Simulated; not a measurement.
**Energy profile**

The step: C₂H₄ClI (CC(Cl)I) → C₂H₃Cl (C=CCl) + HI; bonds formed: I1–H8; bonds broken: I1–C2, C5–H8 (atoms numbered as in the saddle structure below).

```csv
atom,x (Å),y (Å),z (Å)
I1,-2.3677,-0.8344,1.0473
C2,0.0866,-0.0292,-0.8441
Cl3,0.6220,-1.4014,-1.6107
H4,-0.7092,0.4987,-1.3551
C5,0.5962,0.3918,0.4015
H6,0.5264,1.4676,0.5620
H7,1.5289,-0.0665,0.7171
H8,-0.2831,-0.0265,1.0819
```

Electronic energies by CCSD(T) at an estimated basis limit (MP2 extrapolated from triple and quadruple zeta, plus CCSD(T) − MP2 in triple zeta), on PBE0-D4/def2-TZVP structures; C2H4ClI, singlet; no counterpoise correction. Computed with an electronic-structure code (basis: def2-TZVPP and def2-QZVPP); correlated methods freeze the cores. Filled d shells of the heavier atoms are correlated. Core potentials replace the inner electrons of the atoms past krypton. The def2 sets are not built for correlating such inner shells, so the correlated values are less sure here. Extrapolation: Hartree–Fock as exp(−7.88 √X), correlation as X^−2.97.

Question: Give the profile in eV, counted from the start structure. (Judge from chemistry; the value comes from the calculation.)

Answer: The calculation gives:
```csv
point,eV
start structure,0.000
saddle,2.377
end structure,0.927
"separated: HI (I1, H8; singlet) + C2H3Cl (linked as [CH2][CH][Cl]; C2, Cl3, H4, C5, H6, H7; singlet)",1.019
```

The T1 diagnostic stays at or below 0.041. The T1 diagnostic is large here, which may signal multireference character or strong orbital relaxation, so CCSD(T) is less sure.

For scale, one of the runs: CCSD(T)/def2-TZVPP, 210 basis functions, launched by `dft run in.yaml --threads 4 --pin off --events-out ev --progress --plain --max-ram 9574MiB`. Time: 78 s of wall clock on 4 CPU threads of a Oxide Virtual Turin-like; the host was shared. Peak host memory: 3.3 GiB.
